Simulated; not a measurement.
The numbers below are computed, except where a source is named.
All-electron atom: neutral moscovium in [Rn] 5f14 6d10 7s2 7p(up 3, down 0) (a chosen configuration; the ground configuration is not known).

Code: a radial shooting solver on a logarithmic mesh with Libxc functionals. Model: scalar-relativistic Kohn-Sham, PBEsol, spin-polarised, spherical densities, point nucleus.

Energy parts (hartree):
total: -50646.2676
kinetic: 70708.7264
electron-nucleus: -138411.4191
Hartree: 17767.3469
exchange-correlation: -710.9218

Orbitals (lengths in bohr, moments of r in powers of bohr; <r^-3> diverges for s and p1/2):
| orbital | occ. | eigenvalue (hartree) | <r^-3> |
|---|---|---|---|
| 1s up | 1 | -7685.435 | - |
| 1s down | 1 | -7685.434 | - |
| 2s up | 1 | -1587.909 | - |
| 2s down | 1 | -1587.909 | - |
| 2p up | 3 | -1154.028 | 132900 |
| 2p down | 3 | -1154.027 | 132900 |
| 3s up | 1 | -428.1389 | - |
| 3s down | 1 | -428.1384 | - |
| 3p up | 3 | -313.1955 | 35410 |
| 3p down | 3 | -313.1951 | 35410 |
| 3d up | 5 | -250.1855 | 2961 |
| 3d down | 5 | -250.1852 | 2961 |
| 4s up | 1 | -124.1358 | - |
| 4s down | 1 | -124.1352 | - |
| 4p up | 3 | -87.13894 | 10410 |
| 4p down | 3 | -87.13834 | 10410 |
| 4d up | 5 | -63.20523 | 823.3 |
| 4d down | 5 | -63.20462 | 823.3 |
| 4f up | 7 | -41.48921 | 193.3 |
| 4f down | 7 | -41.48862 | 193.3 |
| 5s up | 1 | -33.27196 | - |
| 5s down | 1 | -33.27088 | - |
| 5p up | 3 | -20.90241 | 3040 |
| 5p down | 3 | -20.90139 | 3040 |
| 5d up | 5 | -12.09005 | 214.5 |
| 5d down | 5 | -12.08875 | 214.5 |
| 6s up | 1 | -6.58819 | - |
| 6s down | 1 | -6.58539 | - |
| 5f up | 7 | -4.09438 | 38.15 |
| 5f down | 7 | -4.09262 | 38.15 |
| 6p up | 3 | -3.14386 | 654.6 |
| 6p down | 3 | -3.14145 | 654.9 |
| 6d up | 5 | -0.79291 | 29.43 |
| 6d down | 5 | -0.78046 | 30.06 |
| 7s up | 1 | -0.70582 | - |
| 7s down | 1 | -0.66654 | - |
| 7p up | 3 | -0.17659 | 52.78 |
| 7p down | 0 | -0.11094 | 54.46 |

The highest occupied level is 7p up at -4.805 eV. Spin moment in Bohr magnetons: 3. The density falls to 0.001 e/bohr^3 at r = 4.88 bohr.

Timing: the calculation behind this needed 0.48 s on one thread (processor not recorded).
